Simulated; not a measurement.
Results at the PBE0-D4/def2-TZVP geometry: LUMO energy (B3LYP/def2-TZVPP) -1.30 eV; HOMO energy (PBE/def2-TZVPP) -7.07 eV; ideal-gas entropy at 298 K and 1 bar (rigid rotor, harmonic PBE0-D4/def2-TZVP) 302 J/(mol·K).

Each molecule was computed in one conformer, which needn't be the lowest.

**Question.** Which molecule gave them?
A. `N=C(Cl)Br`
B. `[CH3][Al]1[BH][SiH2]1`
C. `BCS[SiH](F)Cl`
D. `CC(O)Cl`

**Answer.** A. The others give `[CH3][Al]1[BH][SiH2]1`: -1.27, -5.30, 346; `BCS[SiH](F)Cl`: -1.04, -7.17, 373; `CC(O)Cl`: 0.35, -6.90, 297.

B3LYP here is the variant with VWN-RPA as its local correlation; programs differ in this.

Wall times of runs on species here: PBE0-D4/def2-TZVP vibrational analysis (4 runs), 56 s to 4.2 min each. They ran on 2 to 4 threads of Arm Neoverse N1 or Arm Neoverse V1. Shared hosts; development build.
